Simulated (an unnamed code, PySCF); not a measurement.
Ga(H)(F)2(NH3) (F₂GaH₄N), SMILES N.[F][GaH][F] (of its parts, which are bonded in the computed structure), neutral, multiplicity 1. Atoms are numbered in the order given.

```xyz
8

Ga     0.1249    -0.1643     0.3484
H      0.8199    -1.4252     0.9321
F      0.6423     1.4587     0.8539
F     -1.6121    -0.1908    -0.0250
N      0.6541     0.1760    -1.6488
H      1.3017    -0.4635    -2.1096
H      1.0470     1.1201    -1.6678
H     -0.2290     0.1862    -2.1647
```

The structure is a stationary point at ωB97X-D3(BJ)/def2-SVP.

Two levels are set side by side: PBE-D3(BJ)/def2-SVP (unnamed code) and ωB97X-D3(BJ)/def2-SVP (PySCF). Each level has its own optimised geometry; the coordinates shown are those of the second. Frequencies come from the Hessian of PySCF at each geometry. Differences are taken from unrounded values.

```
quantity                            ωB97X-D3(BJ)  PBE-D3(BJ)  PBE-D3(BJ) minus ωB97X-D3(BJ)
----------------------------------  ------------  ----------  -----------------------------
mean bond length (Å)                       1.467       1.479                          0.012
bond Ga1–F3 (Å)                            1.777       1.792                          0.015
bond Ga1–F4 (Å)                            1.777       1.792                          0.015
bond Ga1–N5 (Å)                            2.094       2.115                          0.021
bond Ga1–H2 (Å)                            1.554       1.564                          0.011
bond N5–H6 (Å)                             1.020       1.028                          0.008
bond N5–H7 (Å)                             1.023       1.030                          0.008
bond N5–H8 (Å)                             1.023       1.030                          0.008
highest harmonic wavenumber (cm⁻¹)          3642        3524                           -118
mean harmonic wavenumber (cm⁻¹)             1228        1176                            -51
zero-point energy (kcal/mol)               31.59       30.27                          -1.32
```

GGA bonds tend to be longer and softer than those of functionals with exact exchange. Differences between two approximate levels are no errors against the true value.
